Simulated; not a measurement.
The numbers below are computed, except where a source is named.
W III, configuration [Xe] 4f14 5d4 (the NIST ground configuration).

Level of theory: scalar-relativistic Kohn-Sham, exchange-only LDA, spin-unpolarised, spherical densities, finite nucleus; Fermi nuclear charge, rms radius 5.3658 fm (a radial shooting solver on a logarithmic mesh with Libxc functionals).

Energy parts (eV):
total: -438704.76
kinetic: 483259.12
electron-nucleus: -1083974.68
Hartree: 170315.83
exchange: -8305.03

Orbitals (lengths in bohr, moments of r in powers of bohr):
orbital  occ.  eigenvalue (eV)      <r>
1s          2        -69424.92  0.01836
2s          2        -11996.22  0.07763
2p          6        -10500.23  0.06946
3s          2        -2773.390   0.2013
3p          6        -2330.174   0.2014
3d         10        -1818.510   0.1824
4s          2        -582.9214   0.4499
4p          6        -437.4150   0.4783
4d         10        -252.7189   0.5117
4f         14         -47.9696   0.6082
5s          2         -93.8921    1.067
5p          6         -58.0617    1.249
5d          4         -18.8546    1.898

The highest occupied level is 5d at -18.855 eV. Summed over all electrons, <r^2> = 42.51 bohr^2, which gives a Langevin (diamagnetic) susceptibility term of -33.7 x 10^-6 cm^3/mol. For comparison, the ionisation energy in NIST's Atomic Spectra Database is 26.0 eV (semi-empirical). In exact Kohn-Sham theory the highest level is minus the ionisation energy, but local and semilocal functionals leave it too shallow, through self-interaction and a potential that decays too fast; potentials with the right tail come closer.

Beside tabulated values, note that spin-unpolarised runs miss the spin-polarisation part of the exchange energy of open shells.

Timing: the calculation behind this took 0.1 s (wall time) on one thread (processor not recorded).
